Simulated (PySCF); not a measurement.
RuCp(CO)2(PH2), C7H7O2PRu (singlet state).
Cartesian coordinates in Å at the PBE0-D3(BJ)/def2-SVP level; atoms count from 1:
```
atom  x, y, z in Å
Ru1    0.117    0.171   -0.415
C2     0.629   -0.730    1.589
C3    -0.778   -0.841    1.417
C4    -1.324    0.465    1.304
C5    -0.242    1.400    1.433
C6     0.959    0.667    1.614
H7     1.325   -1.557    1.718
H8    -1.341   -1.771    1.337
H9    -2.376    0.711    1.174
H10   -0.329    2.486    1.413
H11    1.952    1.089    1.756
C12    1.655   -0.136   -1.399
O13    2.617   -0.332   -1.992
C14   -0.480    1.376   -1.692
O15   -0.853    2.139   -2.462
P16   -0.923   -1.584   -1.718
H17   -0.851   -1.073   -3.053
H18    0.187   -2.463   -1.948
```

Level of theory: PBE0-D3(BJ)/def2-SVP geometry optimisation, gas phase, def2 core potentials past Kr in PySCF.

(1) Which atoms are bound to Ru1, and at what distances?

(2) List the angles at Ru1, the widest 15.

(3) Describe the arrangement about Ru1 in numbers.

(4) What are the other bond lengths?

(5) Give some angles away from the centre.

## Answers

(1) 8 atoms: C12 1.851 Å, C14 1.854 Å, C5 2.248 Å, C6 2.251 Å, C2 2.256 Å, C4 2.262 Å, C3 2.276 Å, P16 2.421 Å. The nearest atom not counted as bound is H10, at 2.98 Å (others tie with it).

(2) 
| angle | degrees | distance of the outer atoms (Å) |
| --- | --- | --- |
| C4–Ru1–C12 | 162.7 | 4.07 |
| C2–Ru1–C14 | 160.8 | 4.05 |
| C6–Ru1–P16 | 143.6 | 4.44 |
| C5–Ru1–P16 | 140.4 | 4.39 |
| C3–Ru1–C14 | 135.8 | 3.83 |
| C3–Ru1–C12 | 132.9 | 3.79 |
| C5–Ru1–C12 | 131.3 | 3.74 |
| C6–Ru1–C14 | 126.7 | 3.67 |
| C2–Ru1–P16 | 106.6 | 3.75 |
| C4–Ru1–C14 | 103.5 | 3.24 |
| C4–Ru1–P16 | 103.3 | 3.67 |
| C2–Ru1–C12 | 102.6 | 3.21 |
| C6–Ru1–C12 | 101.8 | 3.19 |
| C5–Ru1–C14 | 99.2 | 3.13 |
| C12–Ru1–C14 | 90.5 | 2.63 |

(3) Angles from 36.5° to 162.7°. Some of the bound atoms are bonded to each other. The Ru–C distances aren't all alike: 1.851 to 2.276 Å.

(4) C2–C3, C3–C4, C5–C6 1.420 Å; C2–C6, C4–C5 1.436 Å; C12–O13, C14–O15 1.147 Å. (A selection.)

(5) Ru1–C2–C3 72.5°, C3–C2–C6 107.8°, C2–C3–C4 108.5°, Ru1–C12–O13 179.0°.

Charge 0, singlet. PBE0-D3(BJ)/def2-SVP frequencies: not computed here.

Cost: the PBE0-D3(BJ)/def2-SVP geometry optimisation behind this (18 atoms in its input) needed 15 min of wall time on one thread of Arm Neoverse V2, with a peak memory of 1.1 GiB. The host was shared with other jobs, which can slow a run.
